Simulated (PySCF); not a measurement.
Electron correlation in Po⁷⁴⁺ (polonium, charge +74)

Starting occupation: [Ne]. Calculation: PySCF 2.14, in an uncontracted even-tempered set (16 s from 16 bohr⁻², ratio 2.6; 14 p from 20 bohr⁻², ratio 2.6; 6 d from 21 bohr⁻², ratio 2.8; 3 f from 430 bohr⁻², ratio 2.8); X2C-1e with screened-nucleus spin-orbit coupling, Gaussian nucleus. Frozen: 1s2; 8 electrons correlated; the 50 highest virtual spinors left out.

MP2 pair energies summed by pair of shells (mhartree):

```csv
pair,energy,share (%)
2p1/2-2p3/2,-110.54,32.7
2p3/2-2p3/2,-102.35,30.3
2p3/2-2s1/2,-53.94,15.9
2p1/2-2s1/2,-30.49,9.0
2p1/2-2p1/2,-26.30,7.8
2s1/2-2s1/2,-14.72,4.3
```

Total MP2 correlation energy: -338.34 mhartree.

The virtual space was cut to 52 spinors, which keep -279.18 of the -338.34 mhartree of MP2 correlation.

```json
{"level": "CCSD", "correlation energy (mhartree)": "-279.92"}
{"level": "(T)", "correlation energy (mhartree)": "-0.01"}
{"level": "CCSD(T)", "correlation energy (mhartree)": "-279.93"}
```

Diagnostics: T1 = 1.4e-05, largest double amplitude 0.002.

Cost of the coupled-cluster step: roughly 18 core-seconds, for 8 occupied and 52 virtual spinors.

Iterations:

```
Init t2, MP2 energy = -0.279184754460024
CCSD nocc = 8, nmo = 60
Init t2, MP2 energy = -0.279184754460024
Init E_corr(GCCSD) = -0.279184754460024
cycle = 1  E_corr(GCCSD) = -0.279909063772862  dE = -0.000724309313  norm(t1,t2) = 9.3734e-05
cycle = 2  E_corr(GCCSD) = -0.279921361067719  dE = -1.22972949e-05  norm(t1,t2) = 1.58141e-06
cycle = 3  E_corr(GCCSD) = -0.279921517524533  dE = -1.56456814e-07  norm(t1,t2) = 3.57961e-08
cycle = 4  E_corr(GCCSD) = -0.279921517323701  dE = 2.00831907e-10  norm(t1,t2) = 1.59371e-10
GCCSD converged
E(GCCSD) = -14715.6747991615  E_corr = -0.2799215173237015
```

The coupled-cluster values are those of the cut space; adding the MP2 remainder, -59.16 mhartree, estimates the full space.

At this charge the one-electron X2C treatment keeps the bare 1/r₁₂, with no two-electron picture change or Breit term. The effect here is smaller than on the frozen 1s shell.
